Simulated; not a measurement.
All-electron atom: Pu42+ in [Kr] 4d10 4f6 (the NIST ground configuration).

Method: scalar-relativistic Kohn-Sham, LB94 model potential, spin-polarised, spherical densities, finite nucleus; open shells are filled with parallel spins first (spin-orbit coupling, left out, can overturn this in heavy ions); Fermi nuclear charge, rms radius 5.8948 fm; computed with a radial shooting solver on a logarithmic mesh with Libxc functionals.

Energy parts (eV):
| part | energy |
|---|---|
| kinetic | 925515.80 |
| electron-nucleus | -1880949.72 |
| Hartree | 191309.10 |
(The LB94 potential has no energy functional, so no total or exchange-correlation energy is given.)

Orbitals (lengths in bohr, moments of r in powers of bohr):
orbital,occ.,eigenvalue (eV),<1/r>,<r^2>
1s down,1,-124293.2,127.6,0.0002457
1s up,1,-124293.2,127.6,0.0002457
2s down,1,-24864.89,30.10,0.003656
2s up,1,-24864.56,30.10,0.003656
2p down,3,-20824.40,24.88,0.003303
2p up,3,-20824.12,24.88,0.003303
3s up,1,-7601.765,11.11,0.02325
3s down,1,-7600.637,11.12,0.02322
3p up,3,-6482.815,9.658,0.02503
3p down,3,-6481.038,9.667,0.02498
3d up,5,-5547.123,8.939,0.02081
3d down,5,-5546.094,8.945,0.02076
4s up,1,-3106.965,5.054,0.1003
4s down,1,-3094.182,5.047,0.1005
4p up,3,-2722.832,4.480,0.1143
4p down,3,-2710.902,4.471,0.1146
4d up,5,-2359.165,4.124,0.1182
4d down,5,-2347.450,4.115,0.1186
4f up,6,-2003.793,3.858,0.1030
4f down,0,-1992.408,3.858,0.1033

The highest occupied level is 4f up at -2003.8 eV. The spin density at the nucleus is -33.3 e/bohr^3 (1s 0.3, 2s 11.5, 3s -151.8, 4s 106.6). For comparison, the ionisation energy in NIST's Atomic Spectra Database is 1990 eV (theoretical). In exact Kohn-Sham theory the highest level is minus the ionisation energy; the functional's error, spin-orbit coupling or QED terms that a run lacks, the filling of open shells and the uncertainty of a tabulated value can all part the two. The density falls to 0.001 e/bohr^3 at r = 0.95 bohr. Spin moment in Bohr magnetons: 6. The electron density at the nucleus is 8.025e+06 e/bohr^3 (large components only). Summed over all electrons, <r^2> = 3.122 bohr^2, which gives a Langevin (diamagnetic) susceptibility term of -2.47 x 10^-6 cm^3/mol.

Timing: the calculation behind this needed 0.42 s of wall time on one thread (processor not recorded).
